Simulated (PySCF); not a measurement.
# 33S chemical shifts

- structure optimised with GFN2-xTB
- σ from GIAO-PBE0/pcSseg-1
- code: PySCF
- in vacuum, no relativistic terms, one conformer, rapidly exchanging positions averaged

Shieldings were converted by a linear fit to measured shifts: 33S (scatter 33.3 ppm rms vs sulfate, solution or neat liquid). A few per cent of atoms miss by over 2 rms, more outside the fitted compound classes.

**Question.** Give the 33S shifts of `CC#CC[C@H]1CCS[SiH2]1`, `CC#C/C=C/[SiH2]SCC`, `C=C[C@@H]1C[C@@]12C[C@H]2S[SiH3]`, `C#Cc1sc(C)pc1OC`.

**Answer.** 
| compound | environment | δ (ppm) |
| --- | --- | --- |
| CC#CC[C@H]1CCS[SiH2]1 | sulfur bonded to C, Si, in a 5-membered ring | -471 |
| CC#C/C=C/[SiH2]SCC | sulfur bonded to C, Si | -468 |
| C=C[C@@H]1C[C@@]12C[C@H]2S[SiH3] | sulfur bonded to C, Si | -452 |
| C#Cc1sc(C)pc1OC | aromatic ring sulfur | 2 |

**Question.** Match the shifts -29, -277, -340, -414, -463 ppm to `C=C([SiH2]O[SiH3])SC`, `[SiH3]S[C@@H]1CCO[SiH2]1`, `CSc1ccpcc1C=O`, `O=[SH]/C=C/C([SiH3])[SiH3]`, `C=C[C@@H](CS)C1=C[SiH2]C1`.

**Answer.** -29: O=[SH]/C=C/C([SiH3])[SiH3] (sulfur bonded to C, O, H); -277: C=C([SiH2]O[SiH3])SC (sulfide sulfur); -340: CSc1ccpcc1C=O (sulfide sulfur); -414: C=C[C@@H](CS)C1=C[SiH2]C1 (thiol sulfur); -463: [SiH3]S[C@@H]1CCO[SiH2]1 (sulfur bonded to C, Si).

Run times: 9 timed runs behind this (PBE0/pcSseg-1 NMR shielding; inputs of 17 to 21 atoms) took 40 s to 1.7 min of wall time each (median 82 s), on one thread of various Arm Neoverse and Intel Xeon processors (where recorded). Some hosts were shared with other jobs, which can slow a run.
